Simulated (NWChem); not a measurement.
Species: C2H2BFO2; SMILES O1C=COB1F

All runs: NWChem. Medium grid unless said otherwise, to which SCAN and Minnesota functionals are sensitive. Geometry: optimised at PBE0/def2-SVP. Hybrids' shares of exact exchange are those that their runs print; pure functionals count as 0. The functionals differ in more than this share.

```csv
row,share of exact exchange,highest occupied level (eV)
PBE/def2-SVP,0.00,-5.85
RPBE/def2-SVP,0.00,-5.78
B3LYP/def2-SVP,0.20,-6.85
PBE0/def2-SVP,0.25,-7.12
M05-2X/def2-SVP,0.56,withheld
```

Task: Fit a straight line of the last column on the one before it, predict the withheld value, and compare with the run.

Result: 
1. Means of the 4 shown rows: x = 0.113, y = -6.400. Slope Σ(x − x̄)(y − ȳ)/Σ(x − x̄)² = -0.2700/0.05188 = -5.205; intercept -5.814.
2. The shown rows scatter about the line by 0.025 (root mean square); the largest residual is -0.04, at PBE/def2-SVP.
3. At x = 0.56 (M05-2X/def2-SVP; beyond the shown range) the line gives -8.73.
4. The run gives -8.43, +0.30 from the line, 12.0 times the scatter.
